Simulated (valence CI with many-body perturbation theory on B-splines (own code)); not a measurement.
## No⁶²⁺: calculated level list

Computed by relativistic CI+MBPT: four valence electrons over a frozen Dirac-Fock core [Kr], a basis of 7 s, 7 p, 8 d, 6 f, 4 g, 1 h functions for each j, with the one-electron correlation potential Σ1, the two-electron term Σ2, the three-electron term Σ3, Breit, model QED; selected CI, second order for the rest, scaled by the run's own slope (own B-spline code, finite nucleus).

The last digits are not significant, and no measured levels were compared; by estimate large intervals hold to a few tenths of a per cent, small ones and those within an open d or f shell to about a per cent. Excitations out of the core, of the other parity, are not computed and may begin above about 217 eV (a cautious bound); beyond it only levels of the ground parity were kept, without lifetimes.

Levels 1 to 34 of 34, with energies above the lowest level, (4d3/2^4) J=0. "Leading %" is the weight of the configuration and term that name the level; weights of strongly mixed levels are sums over their largest components and can fall short. In the jj column 3d3/2^4 stands for four electrons in 3d with j = 3/2. Lifetimes count E1, E2, E3, M1 and M2 decay at the calculated energies, and are blank where another channel may lead or the interval is too uncertain; long ones can be off by a factor of two.

```
No.  Configuration  Term  J  E (Ry)  Leading %  Second component               Leading jj  Lifetime
  1            4d⁴    ³P  0   0.000         62       22 % 4d⁴ ⁵D          4d3/2^4 (100 %)          
  2            4d⁴    ⁵D  1   6.848         52       48 % 4d⁴ ³P    4d3/2^3 4d5/2 (100 %)    104 ns
  3            4d⁴    ¹G  4   7.418         27       27 % 4d⁴ ³F    4d3/2^3 4d5/2 (100 %)          
  4            4d⁴    ⁵D  2   7.590         22       22 % 4d⁴ ¹D     4d3/2^3 4d5/2 (99 %)   44.5 μs
  5            4d⁴    ³F  3   7.717         32       20 % 4d⁴ ³G     4d3/2^3 4d5/2 (99 %)          
  6            4d⁴    ⁵D  2  14.062         62       15 % 4d⁴ ³P   4d3/2^2 4d5/2^2 (99 %)   63.9 ns
  7            4d⁴    ⁵D  0  14.098         68       25 % 4d⁴ ¹S  4d3/2^2 4d5/2^2 (100 %)   49.7 ns
  8            4d⁴    ³H  4  14.260         41       31 % 4d⁴ ⁵D  4d3/2^2 4d5/2^2 (100 %)    103 ns
  9            4d⁴    ⁵D  3  14.327         47       26 % 4d⁴ ³G   4d3/2^2 4d5/2^2 (99 %)    104 ns
 10            4d⁴    ³H  5  14.505         65       35 % 4d⁴ ³G  4d3/2^2 4d5/2^2 (100 %)    219 ns
 11            4d⁴    ¹I  6  14.666         57       43 % 4d⁴ ³H  4d3/2^2 4d5/2^2 (100 %)          
 12            4d⁴    ³D  1  14.747         47       37 % 4d⁴ ³P   4d3/2^2 4d5/2^2 (99 %)    119 ns
 13            4d⁴    ³F  3  14.840         45       25 % 4d⁴ ³G  4d3/2^2 4d5/2^2 (100 %)    172 ns
 14            4d⁴    ³G  4  14.921         50       42 % 4d⁴ ¹G  4d3/2^2 4d5/2^2 (100 %)    552 ns
 15            4d⁴    ³F  2  14.988         35       29 % 4d⁴ ³P   4d3/2^2 4d5/2^2 (99 %)    351 ns
 16            4d⁴    ³F  2  15.551         55       27 % 4d⁴ ³P   4d3/2^2 4d5/2^2 (99 %)    111 ns
 17            4d⁴    ³F  4  15.776         64       32 % 4d⁴ ¹G   4d3/2^2 4d5/2^2 (99 %)    407 ns
 18            4d⁴    ¹D  2  16.387         55       22 % 4d⁴ ³P   4d3/2^2 4d5/2^2 (99 %)          
 19            4d⁴    ¹S  0  17.191         61       39 % 4d⁴ ³P   4d3/2^2 4d5/2^2 (98 %)          
 20            4d⁴    ⁵D  4  21.506         44       23 % 4d⁴ ³H     4d3/2 4d5/2^3 (99 %)          
 21            4d⁴    ⁵D  3  21.542         39       38 % 4d⁴ ³F     4d3/2 4d5/2^3 (99 %)          
 22            4d⁴    ³D  1  21.772         41       31 % 4d⁴ ³P     4d3/2 4d5/2^3 (99 %)          
 23            4d⁴    ³G  5  21.878         65       35 % 4d⁴ ³H    4d3/2 4d5/2^3 (100 %)          
 24            4d⁴    ³H  6  21.914         57       43 % 4d⁴ ¹I    4d3/2 4d5/2^3 (100 %)          
 25            4d⁴    ³F  2  22.217         45       35 % 4d⁴ ³P     4d3/2 4d5/2^3 (99 %)          
 26            4d⁴    ³D  3  22.307         37       27 % 4d⁴ ¹F    4d3/2 4d5/2^3 (100 %)          
 27            4d⁴    ¹S  0  22.612         62       33 % 4d⁴ ³P     4d3/2 4d5/2^3 (98 %)          
 28            4d⁴    ³P  1  22.953         84       12 % 4d⁴ ³D     4d3/2 4d5/2^3 (99 %)          
 29            4d⁴    ³F  3  22.977         62       34 % 4d⁴ ¹F    4d3/2 4d5/2^3 (100 %)          
 30            4d⁴    ¹G  4  22.999         59       25 % 4d⁴ ³F     4d3/2 4d5/2^3 (99 %)          
 31            4d⁴    ¹D  2  23.120         49       27 % 4d⁴ ³P     4d3/2 4d5/2^3 (98 %)          
 32            4d⁴    ³F  4  29.230         45       20 % 4d⁴ ¹G           4d5/2^4 (99 %)          
 33            4d⁴    ³P  2  29.628         28       27 % 4d⁴ ¹D           4d5/2^4 (99 %)          
 34            4d⁴    ³P  0  30.672         59       36 % 4d⁴ ¹S           4d5/2^4 (98 %)
```

The ionisation energy to 4d³ ²D3/2 of the next ion comes out as 4235.6 eV (NIST: 4234 ± 15 eV (theoretical)). All 34 levels together are meant to be complete up to 15.972 Ry.

The run behind this took 58 s of wall time on one thread of Intel Xeon at 2.3 GHz. The host was shared with other jobs.
